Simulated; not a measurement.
Ra I, 88 electrons, occupied as [Rn] 7s1 7d1 (not the ground configuration). Calculated with a radial shooting solver on a logarithmic mesh with Libxc functionals: scalar-relativistic Kohn-Sham, BLYP, spin-polarised, spherical densities, point nucleus; open shells are filled with parallel spins first (spin-orbit coupling, left out, can overturn this in heavy ions).

Normalised radial functions P(r) = r R(r), r in bohr:

r	5d down
0.001382	0.0000
0.001648	0.0001
0.001965	0.0001
0.002343	0.0002
0.002794	0.0003
0.003332	0.0005
0.003973	0.0007
0.004776	0.0012
0.005695	0.0019
0.006791	0.0030
0.008097	0.0048
0.009656	0.0075
0.01151	0.0118
0.01373	0.0182
0.01637	0.0279
0.01968	0.0430
0.02347	0.0639
0.02798	0.0932
0.03337	0.1328
0.03979	0.1837
0.04744	0.2452
0.05657	0.3132
0.06746	0.3783
0.08109	0.4263
0.09669	0.4309
0.1153	0.3717
0.1375	0.2326
0.1639	0.0167
0.1955	-0.2433
0.2331	-0.4826
0.278	-0.6186
0.3341	-0.5732
0.3984	-0.3254
0.4751	0.0780
0.5665	0.5350
0.6756	0.9204
0.8056	1.1334
0.9606	1.1372
1.145	0.9691
1.377	0.7003
1.642	0.4427
1.958	0.2405
2.334	0.1106
2.784	0.0422
3.319	0.0130
3.958	0.0031
4.72	0.0006
5.673	0.0001
6.765	0.0000
8.067	0.0000
9.619	0.0000
11.47	0.0000
13.68	0.0000
16.31	0.0000
19.45	0.0000
23.38	0.0000
27.88	0.0000
33.24	0.0000
39.64	0.0000

5d down: eigenvalue -72.154 eV, 2 radial nodes at r = 0.166, 0.461 bohr, <r> = 0.996 bohr, 90 % of the charge inside 1.46 bohr.

Empty levels of this run are not shown, since the potential may be unsettled where no density lies.

Run time: the run behind this needed 0.73 s on one thread (processor not recorded).
